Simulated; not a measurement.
Reactions of `CO[SiH](F)[SeH]`.

Isolated molecules relaxed with PBE0-D4/def2-TZVP; ΔE leaves out vibrations. CCSD(T)/CBS is the MP2 limit (def2-TZVPP, def2-QZVPP) plus CCSD(T) − MP2 in def2-TZVPP, frozen cores. This one scheme is used for every species. Functionals use def2-TZVPP. For Ge, Se outer-core shells are correlated without core-valence functions, which leaves a few kJ/mol of doubt a bond. Scalar relativity is left out up to krypton. One conformer a species, not always the lowest.

| reaction | ωB97X-V (eV) | CCSD(T)/CBS(def2) (eV) |
| --- | --- | --- |
| `CO[SiH](F)[SeH]` + CH₃NH₂ → `CN[SiH](F)OC` + H₂Se | -0.15 | -0.11 |
| `CO[SiH](F)[SeH]` + `C[SiH3]` → `C[SeH]` + `CO[SiH](F)[SiH3]` | 1.21 | 1.28 |
| `CO[SiH](F)[SeH]` + `[OH][GeH2][SiH](O)O` → `CO[SiH](O)[GeH2][OH]` + `O[SiH](F)[SeH]` | -0.06 | -0.06 |
| `CO[SiH](F)[SeH]` + `C#CN` → `NC#C[SeH]` + `CO[SiH2]F` | 0.99 | 1.08 |
| `CO[SiH](F)[SeH]` + `C[O][Al]([Cl])[Cl]` → `CO[SiH](F)OC` + `[Cl][Al]([Cl])[SeH]` | -0.46 | -0.48 |
| `CO[SiH](F)[SeH]` + `N[SiH2]C=O` → `N[SiH2]C(=O)[SeH]` + `CO[SiH2]F` | 0.51 | 0.49 |
| `CO[SiH](F)[SeH]` + `S[SiH2]Cl` → `CO[SiH](F)S[SiH2]Cl` + H₂Se | -0.10 | -0.08 |
| `CO[SiH](F)[SeH]` + `C[O][GeH]([F])[F]` → `C[O][Ge]([F])([F])[SeH]` + `CO[SiH2]F` | 0.09 | 0.11 |
| `CO[SiH](F)[SeH]` + `BC=C` → `C=CB[SeH]` + `CO[SiH2]F` | -0.26 | -0.29 |
| `CO[SiH](F)[SeH]` + H₂O → `CO[SiH](O)F` + H₂Se | -0.62 | -0.55 |

Largest T1 diagnostic: 0.014, for `N[SiH2]C(=O)[SeH]`.

Wall-clock times of runs on species here: PBE0-D4/def2-TZVP vibrational analysis (20 runs), 0.8 s to 3.4 min each. They ran on 2 to 4 threads of various AMD EPYC, Arm Neoverse and Intel Xeon processors (where recorded), plus one NVIDIA H100 GPU for one of the runs. Some shared hosts and GPUs; development build.
